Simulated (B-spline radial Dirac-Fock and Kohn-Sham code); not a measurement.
**Fr⁺: K-LL lines in intermediate coupling**

System: francium as Fr⁺, [Xe] 4f14 5d10 6s2 6p6, inside a Watson sphere of charge -1 and radius 1.8 Å (a model of the Madelung potential; inside it an electron's potential energy is raised by 8.0 eV).

These are calculated numbers from a radial atomic solver; the model is ΔSCF Dirac-Fock with Breit, self-energy and vacuum polarisation, finite nucleus, configuration average. The two-hole levels come from diagonalising the Coulomb interaction among the jj configurations; intensities are independent-particle Coulomb rates. Kinetic energies are from the vacuum level. Electron correlation is not included. The rates lack the Breit term, which in heavy atoms raises K-L1L1 and K-L1L2. Labels follow the leading weight; the literature often keeps the label of the LS limit.

```
kinetic energy (eV)  J  leading jj holes (weight)  leading LS term (weight)
            63545.0  0                L1L1 (1.00)                ¹S0 (1.00)
            64286.7  1                L1L2 (1.00)                ³P1 (0.64)
            64337.7  0                L1L2 (1.00)                ³P0 (1.00)
            64941.7  0                L2L2 (1.00)                ³P0 (0.66)
            67142.2  1                L1L3 (1.00)                ¹P1 (0.64)
            67243.3  2                L1L3 (1.00)                ³P2 (1.00)
            67874.8  2                L2L3 (1.00)                ¹D2 (0.67)
            67905.3  1                L2L3 (1.00)                ³P1 (1.00)
            70730.3  0                L3L3 (1.00)                ¹S0 (0.66)
            70791.8  2                L3L3 (1.00)                ³P2 (0.67)
```

The intensity is shared as follows: 67874.8 eV 33.5 %, 64286.7 eV 20.3 %, 63545.0 eV 14.4 %, 67142.2 eV 11.3 %, 70791.8 eV 10.2 %, 64337.7 eV 3.4 %, 67243.3 eV 3.1 %, 64941.7 eV 2.4 %, 70730.3 eV 1.2 %, 67905.3 eV 0.2 %.

The strongest line, by its leading LS label ¹D2, lies at 67874.8 eV. The mean weight of the leading component is 1.00 in jj and 0.79 in LS coupling, so jj labels describe these levels better.
